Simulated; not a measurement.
Problem. The mean radii <r> (bohr) of the occupied orbitals of an atom or ion are listed with their occupations. Calculated with a radial shooting solver on a logarithmic mesh with Libxc functionals: Dirac Kohn-Sham, exchange-only B88, spin-unpolarised, spherical densities, point nucleus.

orbital  occ.      <r>
1s1/2       2  0.01196
2s1/2       2  0.04936
2p1/2       2  0.03948
2p3/2       4  0.05089
3s1/2       2   0.1292
3p1/2       2   0.1208
3p3/2       4   0.1412
3d3/2       4   0.1211
3d5/2       6   0.1270
4s1/2       2   0.2788
4p1/2       2   0.2759
4p3/2       4   0.3148
4d3/2       4   0.3084
4d5/2       6   0.3195
4f5/2       6   0.3022
4f7/2       8   0.3075
5s1/2       2   0.5666
5p1/2       2   0.5840
5p3/2       4   0.6656
5d3/2       4   0.7270
5d5/2       6   0.7546
6s1/2       2    1.228
6p1/2       2    1.348
6p3/2       2    1.575
5f5/2       6    1.026
5f7/2       5    1.053
7p1/2       2    3.177

Name the element and its charge. Open shells, if any, fill j = l - 1/2 first.

Solution. Z = 100, fermium, charge +3: Fm3+ in [Hg] 5f11 6p4 7p2. The 1s radius gives Z: for a bare nucleus <r> = (2 gamma + 1)/(2Z) with gamma = sqrt(1 - (Z/c)^2), 0.01184 bohr for Z = 100, and screening makes it slightly larger (0.01196 here). The occupations add up to 97, and the charge is Z minus that.

Cost: the calculation behind this took 0.22 s on one thread of Intel Xeon Platinum 8375C. The host was shared with other jobs.
